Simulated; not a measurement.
Program: an electronic-structure code.

The input (input.yaml):

```yaml
crystal:
  periodic: [false, false, false]
  atoms:
    - { symbol: C, position_ang: [-1.689704, 0.578997, 1.125635] }
    - { symbol: Ge, position_ang: [-0.003583, 0.728966, 0.163467] }
    - { symbol: O, position_ang: [1.137341, -0.688358, 0.548905] }
    - { symbol: C, position_ang: [0.751379, -0.749917, -0.802217] }
    - { symbol: Se, position_ang: [2.118122, -0.391245, -2.169505] }
    - { symbol: H, position_ang: [-2.019005, -0.469008, 1.100484] }
    - { symbol: H, position_ang: [-1.551274, 0.889544, 2.172028] }
    - { symbol: H, position_ang: [-2.458134, 1.21542, 0.662685] }
    - { symbol: H, position_ang: [0.744321, 2.065417, 0.172754] }
    - { symbol: H, position_ang: [0.136927, -1.621671, -1.073966] }
    - { symbol: H, position_ang: [2.89891, -1.615145, -1.87977] }
basis:
  gaussian: { orbitals: def2-SVP }
hamiltonian:
  xc: b3lyp
  dispersion: d4
neb:
  order_check: false
  images: 0
  f_tol: 0.05
  max_iterations: 8
  initial_path: idpp
  climbing: false
  final_atoms:
    - { symbol: C, position_ang: [-1.7000082, 0.56315344, 1.11844049] }
    - { symbol: Ge, position_ang: [-0.11197253, 0.73757887, 0.00525595] }
    - { symbol: O, position_ang: [1.26142669, -0.37651428, 0.58195265] }
    - { symbol: C, position_ang: [0.8192714, -0.79386157, -0.68595137] }
    - { symbol: Se, position_ang: [2.03488061, -0.55645187, -2.21249938] }
    - { symbol: H, position_ang: [-2.58431332, 0.95751196, 0.59627119] }
    - { symbol: H, position_ang: [-1.85545726, -0.49998253, 1.34902071] }
    - { symbol: H, position_ang: [-1.56110093, 1.12035017, 2.05702867] }
    - { symbol: H, position_ang: [0.41023238, 2.13625349, -0.3365826] }
    - { symbol: H, position_ang: [0.33812626, -1.78350804, -0.7112097] }
    - { symbol: H, position_ang: [3.01421492, -1.56152965, -1.74122661] }
```

Command:

```bash
$ dft run input.yaml --threads 2 --pin off --max-ram 3072MiB --backend cpu --events-out ev --progress --plain --runs-dir out
```

Task: What does the program answer?

Result: The program refused the input.

```
Error: invalid value for `neb.images`: must be ≥ 1; got 0
```

Cost: the B3LYP-D4/def2-SVP path search behind this (11 atoms in its input) lasted 0.03 s of wall time on 2 threads of Arm Neoverse V1. The host was shared, and the program was a development build.
